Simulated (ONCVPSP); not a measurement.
LDA (Perdew-Zunger) ONCV dataset for Sc, non-relativistic all-electron reference.

The input file (ONCVPSP 4.0.1):

```
# ATOM AND REFERENCE CONFIGURATION
# atsym  z   nc   nv     iexc    psfile
  Sc 21.00    4    3        3      upf
#
#   n    l    f
    1    0    2.00
    2    0    2.00
    2    1    6.00
    3    0    2.00
    3    1    6.00
    3    2    1.00
    4    0    1.00
#
# PSEUDOPOTENTIAL AND OPTIMIZATION
# lmax
    2
#
#   l,   rc,      ep,       ncon, nbas, qcut
    0    3.15    0.00    4    8    2.20
    1    1.90    0.00    5    9    8.20
    2    1.90    0.00    3    7    7.00
#
# LOCAL POTENTIAL
# lloc, lpopt,  rc(5),   dvloc0
    2    5    1.90    0.00
#
# VANDERBILT-KLEINMAN-BYLANDER PROJECTORs
# l, nproj, debl
    0    2    3.00
    1    1    3.60
    2    0    2.70
#
# MODEL CORE CHARGE
# icmod, fcfact, rcfact
    3    2.75    1.30
#
# LOG DERIVATIVE ANALYSIS
# epsh1, epsh2, depsh
   -3.00    5.00    0.02
#
# OUTPUT GRID
# rlmax, drl
    6.00    0.01
#
# TEST CONFIGURATIONS
# ncnf
    4
# nvcnf
#   n    l    f
    3
    3    1    6.00
    3    2    1.00
    4    0    2.00
#
    3
    3    1    6.00
    3    2    1.00
    4    0    0.00
#
    3
    3    1    6.00
    3    2    0.00
    4    0    0.00
#
    3
    3    1    6.00
    3    2    1.50
    4    0    1.50
#
```

Command:

```bash
oncvpspnr.x < Sc.dat > Sc.out
```

The program printed (shortened: citation, most of the input echo, consistency checks and plot data are left out):

```
ONCVPSP  (Optimized Norm-Conservinng Vanderbilt PSeudopotential)
scalar-relativistic version 4.0.1

#   n    l    f        energy (Ha)
    1    0    2.00    -1.6044868E+02
    2    0    2.00    -1.7466602E+01
    2    1    6.00    -1.4500582E+01
    3    0    2.00    -2.2475712E+00
    3    1    6.00    -1.4920396E+00
    3    2    1.00    -3.8066548E-01
    4    0    1.00    -3.6378768E-01

Reference configufation results
  iterations    24
  all-electron total energy (Ha)   -7.58410690D+02

Begin loop to  construct optimized pseudo wave functions
and semi-local pseudopoentials for all angular momenta

   Wellstate for l =  0  n =  7
     eigenvalue =   2.6362
     asymptotic potential =   3.1362
     half-point radius =  4.9587

Calculating optimized projector #   1

 for l=   0

    Fraction of norm inside rc  0.475949
    Optimizing pswf for qcut=   2.20 a_B^-1,  ecut=   2.42 Ha
    Residual kinetic energy error=  7.14D-04 Ha

    Energy error per electron        Cutoff
         Ha          eV             Ha
         0.01000     0.27211        1.32
         0.00100     0.02721        2.46
         0.00010     0.00272        9.48
         0.00001     0.00027       16.81

Calculating optimized projector #   2

 for l=   0

    Fraction of norm inside rc  0.201873
    Optimizing pswf for qcut=   2.20 a_B^-1,  ecut=   2.42 Ha
    Residual kinetic energy error=  2.50D-01 Ha

    Energy error per electron        Cutoff
         Ha          eV             Ha
         0.01000     0.27211       18.22
         0.00100     0.02721       23.21
         0.00010     0.00272       27.82
         0.00001     0.00027       38.72

Calculating optimized projector #   1

 for l=   1

    Fraction of norm inside rc  0.921652
    Optimizing pswf for qcut=   8.19 a_B^-1,  ecut=  33.57 Ha
    Residual kinetic energy error=  1.14D-08 Ha

    Energy error per electron        Cutoff
         Ha          eV             Ha
         0.01000     0.27211       13.26
         0.00100     0.02721       17.66
         0.00010     0.00272       21.57
         0.00001     0.00027       24.76

Calculating optimized projector #   1

 for l=   2

    Fraction of norm inside rc  0.673461
    Optimizing pswf for qcut=   7.00 a_B^-1,  ecut=  24.53 Ha
    Residual kinetic energy error=  3.13D-05 Ha

    Energy error per electron        Cutoff
         Ha          eV             Ha
         0.01000     0.27211       16.60
         0.00100     0.02721       20.16
         0.00010     0.00272       23.10
         0.00001     0.00027       51.84

Construct Vanderbilt / Kleinmman-Bylander projectors

B matrix Hermiticity error, ll=   0
   1   2   -6.0987E-09

  Orthonormal projector coefficients  8.2198E+00  1.2380E+00

Model core correction analysis
  based on d2Exc/dn_idn_j

d2excae - all-electron derivatives

   -3.397904D-02   -2.432370D-02   -4.649303D-03
   -2.432342D-02   -2.355716D-02   -1.460844D-02
   -4.647856D-03   -1.459051D-02   -4.187255D-02

d2excps - pseudofunction derivatives with no core correction

   -4.526332D-02   -3.127629D-02   -4.846232D-03
   -3.127706D-02   -2.956431D-02   -1.557248D-02
   -4.844672D-03   -1.555430D-02   -4.235944D-02

rms 2nd derivative error    5.398407E-03

rmatch, rhocmatch    0.6364    9.0395

Teter function model core charge with specified parameters

d2excps - pseudofunction derivatives with core correction

   -4.198217D-02   -3.028221D-02   -4.814145D-03
   -3.028272D-02   -2.919385D-02   -1.556236D-02
   -4.812577D-03   -1.554418D-02   -4.235904D-02

rms 2nd derivative error    4.332692E-03

Pseudoatom total energy  -28.919877

Diagnostic tests using Vanderbilt-Kleinman-Bylander pseudopotentials
  1 or more projectors used as specified by nproj input data

   l    rcore       rmatch      e in        delta e   norm test  slope test

   0   3.1620497   3.2580564  -0.3637877   0.0000000   1.0000000   1.0000001
   0   3.1620497   3.2580564   2.6362123  -0.0000005   0.9999999   0.9999999

   1   1.9016927   1.9594322  -1.4920396   0.0000147   0.9999902   0.9999990

   2   1.9016927   1.9594322  -0.3806655  -0.0000164   0.9999788   0.9999107

 Testing for bound ghosts
   n   l    E NL Schr. Eq   E Basis Diag.   E Cutoff

   1   0       -0.363788       -0.363496     26.11

   2   1       -1.492025       -1.492044     84.04

 Testing for highly-localized positive-energy ghosts
       l    <radius>/rc     E Basis Diag.   E Cutoff

       0        0.513180       -0.005068     26.11  WARNING - GHOST(+)

Test configuration 0

   n   l     f        eae           eps        diff
   1   0  2.0000 -160.44867701
   2   0  2.0000  -17.46660182
   2   1  6.0000  -14.50058246
   3   0  2.0000   -2.24757120
   3   1  6.0000   -1.49203956   -1.49202481    1.47D-05
   3   2  1.0000   -0.38066548   -0.38068185   -1.64D-05
   4   0  1.0000   -0.36378768   -0.36378768    0.00D+00

    Total energies and differences
      AE_ref= -7.58410690D+02  AE_tst= -7.58410690D+02  dif=  0.00D+00
      PS_ref= -2.89198767D+01  PS_tst= -2.89198767D+01  dif=  2.66D-11
      PSP excitation error= -2.66D-11

Test configuration 1

   n   l     f        eae           eps        diff
   1   0  2.0000 -160.18477938
   2   0  2.0000  -17.20660278
   2   1  6.0000  -14.24023259
   3   0  2.0000   -1.98793733
   3   1  6.0000   -1.23277099   -1.23546713   -2.70D-03
   3   2  1.0000   -0.13093853   -0.13237364   -1.44D-03
   4   0  2.0000   -0.15674753   -0.15696851   -2.21D-04

    Total energies and differences
      AE_ref= -7.58410690D+02  AE_tst= -7.58668725D+02  dif= -2.58D-01
      PS_ref= -2.89198767D+01  PS_tst= -2.91780492D+01  dif= -2.58D-01
      PSP excitation error=  1.38D-04

Test configuration 2

psatom: WARNING lschvkbb convergence error n,l,iter=   1   0  47
ea(ii),et,emin,emax -5.523489E-01 -5.566067E-01 -5.566067E-01 -5.566067E-01
run_config: WARNING for fully non-local PS atom, stg. 1
 WARNING no output for configuration 3

Test configuration 3

psatom: WARNING lschvkbb convergence error n,l,iter=   1   0  19
ea(ii),et,emin,emax -5.186371E-01 -5.330704E-01 -5.330704E-01 -5.330704E-01
run_config: WARNING for fully non-local PS atom, stg. 1
 WARNING no output for configuration 4

Test configuration 4

   n   l     f        eae           eps        diff
   1   0  2.0000 -160.12051577
   2   0  2.0000  -17.13035779
   2   1  6.0000  -14.16517470
   3   0  2.0000   -1.92239067
   3   1  6.0000   -1.17033166   -1.16962631    7.05D-04
   3   2  1.5000   -0.08590281   -0.08606716   -1.64D-04
   4   0  1.5000   -0.14255622   -0.14304524   -4.89D-04

    Total energies and differences
      AE_ref= -7.58410690D+02  AE_tst= -7.58647607D+02  dif= -2.37D-01
      PS_ref= -2.89198767D+01  PS_tst= -2.91571542D+01  dif= -2.37D-01
      PSP excitation error=  3.61D-04
```

oncvpspnr.x prints “scalar-relativistic version” in its banner although the run is non-relativistic.

Note: ghosts flagged at negative energy: s at -0.14 eV; no localised positive-energy state flagged. A true bound ghost makes a file unfit for plane-wave use.

The run took about 2.7 s on one core of a shared server CPU.
